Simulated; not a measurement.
Basis sets compared for CoCl tetrafluorophthalocyanine (C32H12ClCoF4N8). Total charge 0; singlet. Geometry PBE-D4/def2-SVP. The program on 4 threads of AMD EPYC 7R13 on a shared host and a share (37 GiB) of an NVIDIA H100 80GB HBM3; times are rough, and most runs start from earlier orbitals.

Cartesian coordinates in Å:
```
F -6.7003 -3.0257 -2.6343
C -5.5855 -2.2788 -2.5612
C -5.3341 -1.3569 -3.6030
C -4.1858 -0.5580 -3.5717
C -3.3165 -0.7096 -2.4805
C -3.5878 -1.6345 -1.4519
C -4.7301 -2.4450 -1.4669
C -2.4873 -1.5264 -0.5032
N -2.4345 -2.2556 0.5967
C -1.4324 -2.1537 1.4496
N -0.3229 -1.3243 1.3561
C 0.4367 -1.5356 2.4943
N 1.5649 -0.9396 2.8354
C 2.1171 -0.0122 2.0760
N 1.6540 0.4716 0.8597
C 2.5386 1.4561 0.4531
N 2.4747 2.2005 -0.6360
C 1.4879 2.0778 -1.5037
N 0.4112 1.2033 -1.4423
C -0.3810 1.4593 -2.5486
N -1.5211 0.8796 -2.8781
C -2.0619 -0.0635 -2.1298
N -1.5668 -0.5912 -0.9448
C 0.2245 2.4996 -3.3696
C -0.1712 3.0796 -4.5817
C 0.6750 4.0691 -5.0930
F 0.3508 4.6664 -6.2524
C 1.8642 4.4762 -4.4460
C 2.2441 3.8829 -3.2370
C 1.4066 2.8890 -2.7078
C 3.6258 1.5824 1.4149
C 4.7598 2.4042 1.4380
C 5.6077 2.2483 2.5396
F 6.7126 3.0088 2.6224
C 5.3588 1.3230 3.5790
C 4.2218 0.5087 3.5366
C 3.3583 0.6523 2.4398
C -0.1791 -2.5618 3.3254
C 0.2128 -3.1367 4.5411
C -0.6397 -4.1177 5.0584
F -0.3212 -4.7074 6.2232
C -1.8297 -4.5235 4.4121
C -2.2028 -3.9394 3.1966
C -1.3605 -2.9520 2.6628
H -6.0608 -1.2902 -4.4254
H -3.9662 0.1667 -4.3686
H -4.9502 -3.1683 -0.6703
H -1.0902 2.7830 -5.1048
H 2.4702 5.2629 -4.9178
H 3.1635 4.1807 -2.7131
H 4.9770 3.1315 0.6442
H 6.0779 1.2665 4.4087
H 4.0043 -0.2191 4.3313
H 1.1313 -2.8395 5.0647
H -2.4423 -5.3012 4.8902
H -3.1227 -4.2363 2.6731
Co -0.0192 0.0263 0.0187
Cl -1.1281 1.5473 1.1017
```

Single mean-field runs in def2-SVP, def2-TZVP are fitted with def2-universal-jkfit. The restricted singlet is unstable towards broken spin symmetry in Hartree–Fock (as tested in another run); at PBE-D4/def2-SVP, PBE-D4/def2-TZVP, PBE0-D4/def2-SVP, PBE0-D4/def2-TZVP this wasn't settled.

Binding counts from free atoms (F doublet, C triplet, N quartet, H doublet, Co quartet, Cl doublet) in the same basis, without a counterpoise term.

```tsv
level	functions	energy (Eh)	HOMO (eV)	LUMO (eV)	binding per atom (eV)	wall time
PBE-D4/def2-SVP (with forces)	725	-3902.7982	-5.18	-4.63	6.02	22 s
PBE0-D4/def2-SVP	725	-3902.8304	-5.74	-3.60	5.78	17 s
```

Problem. Estimate the rows for PBE-D4/def2-TZVP, PBE0-D4/def2-TZVP.

Solution. 
```json
{"level": "PBE-D4/def2-TZVP", "functions": "1518", "energy (Eh)": "-3905.3775", "HOMO (eV)": "-5.23", "LUMO (eV)": "-4.79", "binding per atom (eV)": "5.88", "wall time": "51 s"}
{"level": "PBE0-D4/def2-TZVP", "functions": "1518", "energy (Eh)": "-3905.3964", "HOMO (eV)": "-5.70", "LUMO (eV)": "-3.71", "binding per atom (eV)": "5.66", "wall time": "46 s"}
```
